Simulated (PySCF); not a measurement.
Isomers of C3H8O3SSi, mass 151.996 u with the commonest isotopes. Computed with PySCF, PBE0-D3(BJ)/def2-SVP geometry optimisation, gas phase. One conformer each, none proved a minimum here; rigid rotors.

Question: Order these by rotational constant B, smallest first.
A. `[O:1]=[S:2](=[O:3])([OH:4])[CH:5]1[CH2:6][SiH2:7][CH2:8]1` with O1–S2–O4–H -139°, O1–S2–C5–C6 62°, S2–C5–C6–Si7 -102°, C5–C6–Si7–C8 -12°, C6–Si7–C8–C5 12°, S2–C5–C8–Si7 100°
B. `[CH3:1][S@@:2](=[O:3])[CH2:4][C:5](=[O:6])[O:7][SiH3:8]` with C1–S2–C4–C5 78°, S2–C4–C5–O6 -48°, C4–C5–O7–Si8 -179°
C. `[CH3:1][S:2](=[O:3])(=[O:4])/[CH:5]=[CH:6]\[O:7][SiH3:8]` with C1–S2–C5–C6 101°, C5–C6–O7–Si8 -8°

Answer: B (634.7 MHz), C (1042 MHz), A (1087 MHz).

Question: Order these by rotational constant A, largest first.
A. `[O:1]=[S:2](=[O:3])([OH:4])[CH:5]1[CH2:6][SiH2:7][CH2:8]1` with O1–S2–O4–H -139°, O1–S2–C5–C6 62°, S2–C5–C6–Si7 -102°, C5–C6–Si7–C8 -12°, C6–Si7–C8–C5 12°, S2–C5–C8–Si7 100°
B. `[CH3:1][S@@:2](=[O:3])[CH2:4][C:5](=[O:6])[O:7][SiH3:8]` with C1–S2–C4–C5 78°, S2–C4–C5–O6 -48°, C4–C5–O7–Si8 -179°
C. `[CH3:1][S:2](=[O:3])(=[O:4])/[CH:5]=[CH:6]\[O:7][SiH3:8]` with C1–S2–C5–C6 101°, C5–C6–O7–Si8 -8°

Answer: B (4115 MHz), A (2925 MHz), C (2625 MHz).

Question: Order these by rotational constant C, smallest first.
A. `[CH3:1][S@@:2](=[O:3])[CH2:4][C:5](=[O:6])[O:7][SiH3:8]` with C1–S2–C4–C5 78°, S2–C4–C5–O6 -48°, C4–C5–O7–Si8 -179°
B. `[O:1]=[S:2](=[O:3])([OH:4])[CH:5]1[CH2:6][SiH2:7][CH2:8]1` with O1–S2–O4–H -139°, O1–S2–C5–C6 62°, S2–C5–C6–Si7 -102°, C5–C6–Si7–C8 -12°, C6–Si7–C8–C5 12°, S2–C5–C8–Si7 100°
C. `[CH3:1][S:2](=[O:3])(=[O:4])/[CH:5]=[CH:6]\[O:7][SiH3:8]` with C1–S2–C5–C6 101°, C5–C6–O7–Si8 -8°

Answer: A (580.6 MHz), C (904.2 MHz), B (1032 MHz).

| SMILES | point group | Ia (u·Å²) | Ib (u·Å²) | Ic (u·Å²) | κ | μa (D) | μb (D) | μc (D) |
| --- | --- | --- | --- | --- | --- | --- | --- | --- |
| O=S(=O)(O)C1C[SiH2]C1 | C1 | 172.75 | 465.02 | 489.86 | -0.94 | 1.13 | 1.04 | 3.28 |
| C[S@@](=O)CC(=O)O[SiH3] | C1 | 122.81 | 796.20 | 870.44 | -0.97 | 3.06 | 1.32 | 0.60 |
| CS(=O)(=O)/C=C\O[SiH3] | C1 | 192.54 | 485.13 | 558.93 | -0.84 | 0.64 | 1.11 | 3.56 |

Time and hardware: 3 timed runs behind this (PBE0-D3(BJ)/def2-SVP geometry optimisation; inputs of 16 atoms) took 3 to 9.4 min of wall time each, on one thread of Arm Neoverse N1 or Arm Neoverse V2. The hosts were shared with other jobs.
